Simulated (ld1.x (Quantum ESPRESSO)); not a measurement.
## BP86 PAW dataset for Pa, scalar-relativistic all-electron reference.

```json
{"Element": "protactinium (Pa)", "Generator": "ld1.x (Quantum ESPRESSO) 7.5", "Type": "PAW", "Functional": "BP86", "Relativity": "scalar-relativistic", "Frozen core": "[Xe] 4f14 5d10", "Valence charge": "13", "Reference configuration": "5f2 6s2 6p6 6d1 7s2 7p0", "Partial waves": "6s (bound): rcut 2.10, rcutus 2.85 bohr; 7s (bound): rcut 2.10, rcutus 2.85 bohr; 6p (bound): rcut 2.40, rcutus 2.75 bohr; 7p (bound, empty): rcut 2.40, rcutus 2.75 bohr; 6d (bound): rcut 2.85, rcutus 3.00 bohr; 6d channel at 1.5 Ry: rcut 2.85, rcutus 3.00 bohr; 5f (bound): rcut 1.20, rcutus 1.50 bohr; 5f channel at 3.85 Ry: rcut 1.20, rcutus 1.50 bohr", "Local potential": "all-electron potential smoothed inside 1.95 bohr (lloc = -1)", "Core correction": "Bessel-smoothed model core inside 1.25 bohr", "Augmentation charge": "BG, radius 1.20 bohr"}
```

(1) Does the generator finish with these settings?

Answers

(1) No. ld1.x (Quantum ESPRESSO) 7.5 stopped with "new_paw_hamiltonian: negative rho": the spherical valence density built from the smooth waves and the augmentation charge turned negative at some radius.

Cost: the calculation behind this lasted 0.76 s of wall time on one thread (processor not recorded).
